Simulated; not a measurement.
CH9N3Sn (`[CH3][Sn]([NH2])([NH2])[NH2]`), relaxed with RKS PBE-D4/def2-SVP in the Gaussian-basis code of the program from a rough embedded geometry. The force threshold is 0.03 eV/Å; the program also tests the step.

Charge 0, multiplicity 1. Sn takes the def2 core potential.

Start:

```xyz
14

C     1.624    0.143   -0.665
Sn   -0.260   -0.012    0.192
N    -0.766    1.791    0.984
N    -1.653   -0.524   -1.189
N    -0.241   -1.460    1.681
H     1.988   -0.835   -1.106
H     1.662    0.920   -1.457
H     2.417    0.437    0.142
H    -0.736    2.552    0.224
H    -0.044    2.085    1.679
H    -1.285   -1.424   -1.680
H    -1.556    0.200   -1.997
H     0.050   -2.361    1.190
H    -1.200   -1.513    2.000
```

| step | energy (eV) | largest force (eV/Å) | largest move (Å) |
| --- | --- | --- | --- |
| 1 | -11473.5523 | 2.550 | 0.000 |
| 2 | -11473.9944 | 1.050 | 0.194 |
| 3 | -11474.0369 | 0.398 | 0.138 |
| 4 | -11474.0594 | 0.088 | 0.091 |
| 5 | -11474.0605 | 0.170 | 0.066 |
| 6 | -11474.0605 | 0.190 | 0.022 |
| 7 | -11474.0610 | 0.364 | 0.198 |
| 8 | -11474.0642 | 0.081 | 0.121 |
| 9 | -11474.0766 | 0.082 | 0.200 |
| 10 (rejected) | -11474.0128 | 1.138 | 0.195 |
| 11 | -11474.0867 | 0.072 | 0.097 |
| 12 | -11474.0917 | 0.320 | 0.098 |
| 13 | -11474.1044 | 0.064 | 0.150 |
| 14 | -11474.1121 | 0.040 | 0.200 |
| 15 (rejected) | -11474.0724 | 1.125 | 0.195 |
| 16 | -11474.1153 | 0.022 | 0.098 |
| 17 | -11474.1163 | 0.281 | 0.100 |
| 18 | -11474.1199 | 0.136 | 0.047 |
| 19 | -11474.1204 | 0.115 | 0.100 |
| 20 | -11474.1326 | 0.056 | 0.200 |
| 21 (rejected) | -11474.0797 | 1.259 | 0.195 |
| 22 | -11474.1378 | 0.044 | 0.098 |
| 23 | -11474.1391 | 0.305 | 0.098 |
| 24 | -11474.1457 | 0.077 | 0.104 |
| 25 | -11474.1475 | 0.104 | 0.073 |
| 26 (rejected) | -11474.1468 | 0.192 | 0.084 |
| 27 | -11474.1484 | 0.025 | 0.042 |
| 28 | -11474.1492 | 0.084 | 0.057 |
| 29 | -11474.1499 | 0.026 | 0.012 |

End:

```xyz
14

C     1.869    0.155   -0.713
Sn   -0.143    0.026    0.086
N    -0.953    1.623    1.113
N    -1.441   -0.109   -1.532
N    -0.140   -1.438    1.557
H     2.302   -0.859   -0.812
H     1.840    0.644   -1.706
H     2.503    0.751   -0.029
H    -1.063    2.428    0.480
H    -0.325    1.932    1.868
H    -2.378   -0.407   -1.224
H    -1.122   -0.828   -2.198
H     0.141   -2.353    1.177
H    -1.091   -1.564    1.934
```

Hardware: 4 threads of an Intel Xeon Platinum 8488C on a shared host. Wall time 33 s, peak host memory 0.2 GiB.
